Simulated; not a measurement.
Coulomb parameter of the 5f shell of the plutonium ion Pu2+ in the model configuration [Rn] 5f4 7p2, as a second difference U = [E(n + 0.5) + E(n - 0.5) - 2 E(n)] / (0.5)^2 with all orbitals relaxed. "Bare": the charge of the atom changes with n. "Screened": the 7p shell takes up the change at fixed total charge, which measures U(5f,5f) + U(7p,7p) - 2 U(5f,7p). All-electron calculation, Dirac Kohn-Sham, PBE, spin-unpolarised, spherical densities, finite nucleus; open shells are shared between the two j in proportion to 2j + 1; Fermi nuclear charge, rms radius 5.8948 fm. Program: a radial shooting solver on a logarithmic mesh with Libxc functionals.

case              configuration  E - E(n) (eV)
start              [Rn] 5f4 7p2          0.000
bare +0.5        [Rn] 5f4.5 7p2        -12.349
bare -0.5        [Rn] 5f3.5 7p2         15.765
screened +0.5  [Rn] 5f4.5 7p1.5         -6.641
screened -0.5  [Rn] 5f3.5 7p2.5          7.992

U(bare) = 13.663 eV, U(screened by 7p) = 5.403 eV.

Timing: 5 timed runs behind this needed 0.15 to 0.17 s of wall time each (median 0.16 s), on one thread (processor not recorded).
